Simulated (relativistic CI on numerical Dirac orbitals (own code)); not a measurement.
**Sensitivity of the levels of Db¹¹⁺ to α and to the nuclear radius**

Calculated at this level of theory: Dirac-Coulomb-Breit CI, orbitals from a KLI potential per configuration, derivatives by finite differences, unscaled Slater integrals, QED left out (own radial code, finite nucleus).

Configuration list (outside the closed core [Xe] 4f14 5d10 6p6): 5f8.6s2, 5f10, 5f9.6s. Levels of other configurations are missing.

With x = (α/α₀)² − 1 an excitation energy changes as ω = ω₀ + qx; K = 2q/ω₀ is the relative enhancement. Terms are leading LS components, so labels can repeat. The field-shift factor is F = δν/δ⟨r²⟩ for the transition from the lowest level.

Lowest level 5f8.6s2 7F_6.

```
        Level  ω₀ (cm⁻¹)  q (cm⁻¹)  F (GHz/fm²)
 5f8.6s2 5D_4     7149.0     -4914       -0.467
 5f8.6s2 7F_5    16606.7     21510         9.81
 5f8.6s2 7F_2    18152.6      2027         3.61
 5f8.6s2 7F_3    21883.0     20820         10.5
 5f8.6s2 7F_0    26343.2     16010         9.59
 5f8.6s2 7F_1    27584.5     24620         12.6
 5f8.6s2 7F_6    28591.6      4003         5.91
 5f8.6s2 7F_4    36676.7     12690         10.1
5f8.6s2 5L_10    40655.8     12130         10.5
 5f8.6s2 5H_7    41696.7     10190           10
 5f8.6s2 5D_4    43810.5     32960           18
 5f8.6s2 5H_5    45138.2     15190         12.2
 5f8.6s2 3K_8    46576.9     12460         11.6
```

At this charge energies of transitions that change n are usually good to better than 1 %, and those within a shell (Δn = 0) to a few per cent. Terms inside the open d or f shell come out 10 to 20 % too wide with unscaled integrals. Levels and lines within the n = 5 or 6 shells can be off by up to 10 % or somewhat more, and those that change n by about 2 %, since core polarisation is missing.

Which transition from the lowest level has the largest |K|?

5f8.6s2 7F_5 at 16606.7 cm⁻¹, K = 2.59.
